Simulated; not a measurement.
Polarisabilities and homonuclear dispersion coefficients (atomic units). All-electron calculation, non-relativistic Kohn-Sham, LDA (Slater exchange, Perdew-Wang correlation), spin-polarised, spherical densities, point nucleus; open shells are filled with parallel spins first (spin-orbit coupling, left out, can overturn this in heavy ions). Program: a radial shooting solver on a logarithmic mesh with Libxc functionals. Response by self-consistent Sternheimer equations with the Hartree and adiabatic LDA kernel. For heavy and open-shell atoms this level of theory can miss by tens of per cent. "Uncoupled" leaves out the induced potential. Quadrupole and octupole values are given only where no p, d or f shell is open. The Sternheimer factor gamma scales a distant field gradient at the nucleus by 1 - gamma.

species  configuration  alpha1 (bohr^3)  alpha1, uncoupled  alpha2 (bohr^5)  alpha3 (bohr^7)     C6     C8  Sternheimer gamma  recommended alpha1
H                  1s1            6.060              5.903            26.86            296.9  9.820  242.6              0.387   4.50711 +/- 3e-05
Ag2+          [Kr] 4d9            5.949              8.921                -                -  30.59      -                  -                   -
Pd           [Kr] 4d10            28.39              45.31            459.7             4976  203.4   8796              -20.7       26.14 +/- 0.1
Hg3+     [Xe] 4f14 5d9            5.180              8.026                -                -  29.80      -                  -                   -
N+        [He] 2s2 2p2            3.890              5.568                -                -  8.416      -                  -                   -
No2+         [Rn] 5f14            7.883              16.29            23.47            181.4  59.81  962.2               -130                   -
In2+     [Kr] 4d10 5s1            14.65              22.63            50.95            391.4  68.73   1452              -20.0                   -

Recommended values: Schwerdtfeger and Nagle, table of static dipole polarisabilities (2023 update), measured or computed.

Beside tabulated values, note that relativity, absent from the non-relativistic runs, is large for the heavy elements.

Run times: 7 timed runs behind this took 0.28 to 3.8 s of wall time each (median 1.3 s), on one thread (processor not recorded).
